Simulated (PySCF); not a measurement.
Deuteron quadrupole couplings in `[SiH3]P1CCSCC1`

Species: C4H11PSSi.
Z-matrix (Å and degrees, GFN2-xTB geometry), rows numbered from 1:
```
Si
P   1  2.2384
C   2  1.8670  1   99.28
C   3  1.5198  2  110.86  1   164.31
S   4  1.8204  3  111.93  2   -71.86
C   5  1.8204  4   98.93  3    62.82
C   6  1.5199  5  111.93  4   -62.81
H   1  1.4612  2  106.95  3    71.08
H   1  1.4612  2  106.93  3  -169.67
H   1  1.4669  2  113.06  3   -49.28
H   3  1.0944  2  107.33  1   -76.15
H   3  1.0940  2  110.86  1    42.23
H   4  1.0922  3  111.38  2    48.93
H   4  1.0905  3  111.19  2   171.06
H   6  1.0922  5  107.81  4    60.03
H   6  1.0905  5  105.01  4   176.45
H   7  1.0944  2  107.33  1    76.16
H   7  1.0940  2  110.86  1   -42.22
```

Level: PBE0/pcSseg-1 (PySCF, non-relativistic); Q(2H) = 0.00286 b; rigid geometry, the same for H and D, with no vibrational averaging.

Question: Rank these positions by the coupling χzz of a deuteron there, largest first.
A. H9 (Si–H hydrogen)
B. H14 (methylene hydrogen)
C. H13 (methylene hydrogen)

Answer: B (205 kHz), C (201 kHz), A (111 kHz).

Give the electric field gradient Vzz (the principal value of largest size), its asymmetry and the 2H coupling at each hydrogen.

| atom | bonded to | bond length (Å) | Vzz (au) | η | χzz (kHz) |
| --- | --- | --- | --- | --- | --- |
| H8 | Si1 | 1.461 | 0.1654 | 0.00 | 111 |
| H9 | Si1 | 1.461 | 0.1654 | 0.00 | 111 |
| H10 | Si1 | 1.467 | 0.1609 | 0.00 | 108 |
| H11 | C3 | 1.094 | 0.3025 | 0.03 | 203 |
| H12 | C3 | 1.094 | 0.2990 | 0.03 | 201 |
| H13 | C4 | 1.092 | 0.2995 | 0.01 | 201 |
| H14 | C4 | 1.090 | 0.3055 | 0.04 | 205 |
| H15 | C6 | 1.092 | 0.2996 | 0.01 | 201 |
| H16 | C6 | 1.090 | 0.3056 | 0.04 | 205 |
| H17 | C7 | 1.094 | 0.3024 | 0.03 | 203 |
| H18 | C7 | 1.094 | 0.2990 | 0.03 | 201 |

Average by the element that carries the hydrogen.

on Si: 110 kHz over 3 positions, mean bond length 1.463 Å; on C: 203 kHz over 8 positions, mean bond length 1.093 Å.

A static deuteron (I = 1) shows a doublet split by (3/2)χ, (3/4)χ(1 + η) and (3/4)χ(1 − η) with the field along z, y and x of the gradient. What are these for H14?

With |χ| = 205.3 kHz and η = 0.039: 308, 160 and 148 kHz, to first order and without motion.

Isolated species at its GFN2-xTB geometry (one conformer only). GFN2-xTB bond lengths can be off by several hundredths of an ångström, more for odd bonds, and the gradients follow them. The basis is small and wasn't made for field gradients, so the couplings can be 20 % off.

Run time: the PBE0/pcSseg-1 NMR shielding run behind this (18 atoms in its input) needed 31 s of wall time on one thread of Arm Neoverse V1, with a peak memory of 0.88 GiB. The host was shared with other jobs, which can slow a run.
